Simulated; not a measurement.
The numbers below are computed, except where a source is named.
Q: Coulomb parameter of the 3d shell of neutral nickel in the model configuration [Ar] 3d9 4s1, as a second difference U = [E(n + 0.25) + E(n - 0.25) - 2 E(n)] / (0.25)^2 with all orbitals relaxed. "Bare": the charge of the atom changes with n. "Screened": the 4s shell takes up the change at fixed total charge, which measures U(3d,3d) + U(4s,4s) - 2 U(3d,4s). Code: a radial shooting solver on a logarithmic mesh with Libxc functionals. Model: Dirac Kohn-Sham, LDA (Slater exchange, Perdew-Wang correlation), spin-unpolarised, spherical densities, point nucleus; open shells are shared between the two j in proportion to 2j + 1. Estimate both.

A: U(bare) = 11.017 eV, U(screened by 4s) = 2.500 eV. The step up makes a negative ion, whose loosely bound charge lowers the bare value.

Run times: 5 timed runs behind this needed 0.15 to 0.23 s of wall time each (median 0.17 s), on one thread (processor not recorded).
